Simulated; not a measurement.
All-electron atom: Bi in [Hg] 6p2 7p1 (not the ground configuration). Method: Dirac Kohn-Sham, HCTH/407, spin-unpolarised, spherical densities, finite nucleus; open shells fill j = l - 1/2 first; Fermi nuclear charge, rms radius 5.5211 fm; computed with a radial shooting solver on a logarithmic mesh with Libxc functionals.

Normalised radial functions P(r) = r R(r) (large component), r in bohr:

r,5p1/2,5d3/2,7p1/2
0.003359,0.0474,0.0005,0.0042
0.004738,0.0705,0.0011,0.0062
0.006683,0.1049,0.0026,0.0092
0.009427,0.1542,0.0059,0.0135
0.01319,0.2173,0.0132,0.0190
0.01861,0.2893,0.0294,0.0253
0.02625,0.3408,0.0626,0.0298
0.03702,0.3159,0.1238,0.0276
0.05222,0.1462,0.2186,0.0126
0.07367,-0.1727,0.3239,-0.0153
0.1031,-0.4543,0.3582,-0.0397
0.1454,-0.3653,0.1992,-0.0312
0.2051,0.2215,-0.1803,0.0207
0.2893,0.6991,-0.5096,0.0602
0.4081,0.2640,-0.3628,0.0157
0.5757,-0.7776,0.2879,-0.0739
0.8056,-1.2659,0.8971,-0.0805
1.136,-0.8831,1.0024,0.0336
1.603,-0.3169,0.6649,0.1557
2.261,-0.0564,0.2839,0.1580
3.189,-0.0042,0.0737,0.0105
4.463,-0.0001,0.0110,-0.2051
6.295,0.0000,0.0007,-0.3557
8.88,0.0000,0.0000,-0.3469
12.53,0.0000,0.0000,-0.2222
17.67,0.0000,0.0000,-0.0809
24.92,0.0000,0.0000,-0.0089

5p1/2: eigenvalue -118.54 eV, 3 radial nodes at r = 0.0620, 0.184, 0.447 bohr, <r> = 0.884 bohr, 90 % of the charge inside 1.27 bohr. 5d3/2: eigenvalue -33.120 eV, 2 radial nodes at r = 0.177, 0.503 bohr, <r> = 1.20 bohr, 90 % of the charge inside 1.81 bohr. 7p1/2: eigenvalue -1.224 eV, 5 radial nodes at r = 0.0619, 0.182, 0.433, 1.05, 3.25 bohr, <r> = 8.79 bohr, 90 % of the charge inside 13.4 bohr.

The run behind this took 0.2 s (wall time) on one thread (processor not recorded).
